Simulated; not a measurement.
The numbers below are computed, except where a source is named.
Species: Ac+. Configuration: [Rn] 7s2. Code: a radial shooting solver on a logarithmic mesh with Libxc functionals. Model: Dirac Kohn-Sham, exchange-only B88, spin-unpolarised, spherical densities, point nucleus.

Unscreened Slater integrals over Kohn-Sham orbitals (hartree). Large and small components are both included.

integral,value
"F0(7s1/2,7s1/2)",0.22509
"F0(7s1/2,6p3/2)",0.27240
"G1(7s1/2,6p3/2)",0.032853
"F0(7s1/2,6p1/2)",0.27676
"G1(7s1/2,6p1/2)",0.020800
"F0(7s1/2,6s1/2)",0.28048
"G0(7s1/2,6s1/2)",0.012261
"F0(6p3/2,6p3/2)",0.44257
"F2(6p3/2,6p3/2)",0.24176
"F0(6p3/2,6p1/2)",0.46760
"G2(6p3/2,6p1/2)",0.24354
"F0(6p3/2,6s1/2)",0.48880
"G1(6p3/2,6s1/2)",0.29101
"F0(6p1/2,6p1/2)",0.49941
"F0(6p1/2,6s1/2)",0.52723
"G1(6p1/2,6s1/2)",0.36010
"F0(6s1/2,6s1/2)",0.56181

The calculation behind this needed 0.27 s on one thread (processor not recorded).
